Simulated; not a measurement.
## Molecular dynamics of NaH$_{16}$BrO$_{8}$

Input:

```yaml
accuracy: low
crystal:
  lattice:
    - [7.173877, 0.0, 0.0]
    - [0.0, 7.173877, 0.0]
    - [0.0, 0.0, 7.173877]
  atoms:
    - { symbol: O, position: [0.48148278, 0.15169162, 0.769263] }
    - { symbol: H, position: [0.55481963, 0.05022929, 0.71603991] }
    - { symbol: H, position: [0.43891195, 0.10500822, 0.89144964] }
    - { symbol: O, position: [0.62586282, 0.61885455, 0.67239878] }
    - { symbol: H, position: [0.70488706, 0.73049641, 0.68894108] }
    - { symbol: H, position: [0.63833512, 0.60013284, 0.53538896] }
    - { symbol: O, position: [0.73167605, 0.60873714, 0.31250172] }
    - { symbol: H, position: [0.76630154, 0.74017356, 0.29740618] }
    - { symbol: H, position: [0.64999613, 0.58209589, 0.20438962] }
    - { symbol: O, position: [0.10180396, 0.79432171, 0.96588899] }
    - { symbol: H, position: [0.03827275, 0.85573773, 0.85982074] }
    - { symbol: H, position: [0.1125602, 0.66414338, 0.92619941] }
    - { symbol: O, position: [0.20870236, 0.68042099, 0.47497962] }
    - { symbol: H, position: [0.30247952, 0.74482549, 0.5528486] }
    - { symbol: H, position: [0.10227526, 0.77017086, 0.47285233] }
    - { symbol: O, position: [0.51973242, 0.48417374, 0.01828725] }
    - { symbol: H, position: [0.40545148, 0.41726806, 0.05071762] }
    - { symbol: H, position: [0.49165341, 0.55206644, -0.09725714] }
    - { symbol: O, position: [0.32403482, 0.06785984, 0.11638417] }
    - { symbol: H, position: [0.35938758, 0.05480874, 0.24789319] }
    - { symbol: H, position: [0.24717773, -0.04254339, 0.0861276] }
    - { symbol: O, position: [0.08714924, 0.43417912, 0.75001929] }
    - { symbol: H, position: [0.12168848, 0.51326961, 0.641269] }
    - { symbol: H, position: [0.15652337, 0.31728448, 0.72920037] }
    - { symbol: Na, position: [0.76138767, 0.34171749, -0.21042066] }
    - { symbol: Br, position: [0.87933758, 0.98563201, 0.60579011] }
basis:
  ecutwfc: 420.0
kpoints:
  mp_grid: { grid: [1, 1, 1] }
hamiltonian:
  xc: pbe
  dispersion: d3bj
scf:
  occupations: { method: fermi_dirac, width: 0.05 }
  lower_state_search: "off"
md:
  timestep: 0.5
  n_steps: 300
  ensemble: nvt_langevin
  temperature: 350.0
  initial_velocities: maxwell_boltzmann
  seed: 912754
  friction: 0.02
  masses: [{ species: H, mass: 2.014 }]
```

Run as:

```bash
$ dft run input.yaml --threads 1 --pin off --max-ram 3072MiB --backend cpu --events-out ev --progress --plain --runs-dir out
```

It starts from a partly relaxed structure (largest force component 0.68 eV/Å).

Output, in part (step lines):

```
md step     0: t =     0.00 fs  T =   336.5 K  F+E_penalty+E_count = -9070.29474256 eV  E_kin = 1.131025 eV  (8 SCF iters)
md step     1: t =     0.50 fs  T =   325.4 K  F+E_penalty+E_count = -9070.26955775 eV  E_kin = 1.093692 eV  (7 SCF iters)
md step     2: t =     1.00 fs  T =   309.4 K  F+E_penalty+E_count = -9070.22306270 eV  E_kin = 1.039716 eV  (7 SCF iters)
md step     3: t =     1.50 fs  T =   313.3 K  F+E_penalty+E_count = -9070.16885674 eV  E_kin = 1.052821 eV  (7 SCF iters)
md step     4: t =     2.00 fs  T =   298.0 K  F+E_penalty+E_count = -9070.11514988 eV  E_kin = 1.001478 eV  (7 SCF iters)
md step     5: t =     2.50 fs  T =   288.3 K  F+E_penalty+E_count = -9070.06445433 eV  E_kin = 0.968746 eV  (5 SCF iters)
md step     6: t =     3.00 fs  T =   263.0 K  F+E_penalty+E_count = -9070.02540940 eV  E_kin = 0.883898 eV  (5 SCF iters)
md step     7: t =     3.50 fs  T =   258.7 K  F+E_penalty+E_count = -9070.00660776 eV  E_kin = 0.869519 eV  (5 SCF iters)
[... lines left out ...]
md step   300: t =   150.00 fs  T =   298.3 K  F+E_penalty+E_count = -9069.53384008 eV  E_kin = 1.002415 eV  (7 SCF iters)
```

The steps, from the saved trajectory:

```
time (fs)  T (K)  potential energy less start (eV)
      0.0    337                             0.000
      5.0    247                             0.239
     10.0    222                             0.449
     15.0    221                             0.430
     20.0    249                             0.503
     25.0    253                             0.558
     30.0    218                             0.682
     35.0    187                             0.763
     40.0    253                             0.614
     45.0    264                             0.600
     50.0    226                             0.698
     55.0    185                             0.704
     60.0    205                             0.624
     65.0    237                             0.573
     70.0    208                             0.627
     75.0    212                             0.664
     80.0    256                             0.639
     85.0    275                             0.659
     90.0    260                             0.792
     95.0    303                             0.817
    100.0    344                             0.808
    105.0    348                             0.830
    110.0    273                             1.108
    115.0    272                             1.053
    120.0    299                             0.986
    125.0    250                             1.057
    130.0    296                             0.937
    135.0    329                             0.890
    140.0    338                             0.752
    145.0    296                             0.885
    150.0    298                             0.761
```

All steps were run. The mean temperature of the second half is 15 % below the set value. A run of 0.15 ps of so small a system gives no equilibrium averages. Limits of this set-up: coarse k mesh, low accuracy level.

Mean squared displacements from the first frame to the last, about the centre of mass: O 0.14 Å², H 0.24 Å², Na 0.14 Å², Br 0.03 Å².

Last frame:

```xyz
26
Lattice="7.1739 0.0000 0.0000 0.0000 7.1739 0.0000 0.0000 0.0000 7.1739" Properties=species:S:1:pos:R:3
O 3.599 1.277 5.842
H 3.994 0.478 5.407
H 3.141 0.996 6.644
O 4.361 4.932 4.881
H 5.050 5.602 4.620
H 4.319 4.410 4.019
O 4.981 4.206 2.407
H 5.551 4.974 2.150
H 4.443 4.038 1.592
O 1.052 5.949 6.981
H 0.475 5.875 6.170
H 1.391 5.056 7.046
O 1.776 5.028 3.631
H 2.460 5.451 4.212
H 0.921 5.584 3.825
O 3.718 3.827 -0.019
H 3.095 3.159 -0.241
H 3.871 4.335 -0.871
O 2.279 0.913 0.882
H 2.716 0.639 1.646
H 1.674 0.195 0.679
O 0.473 2.917 5.109
H 0.747 3.741 4.547
H 0.422 2.204 4.460
Na 5.567 2.385 -1.174
Br 6.378 7.113 4.216
```

Time of the run: 3.6 min on 1 thread of Intel(R) Xeon(R) 6975P-C (Granite Rapids) (shared host), peak memory 0.59 GiB.
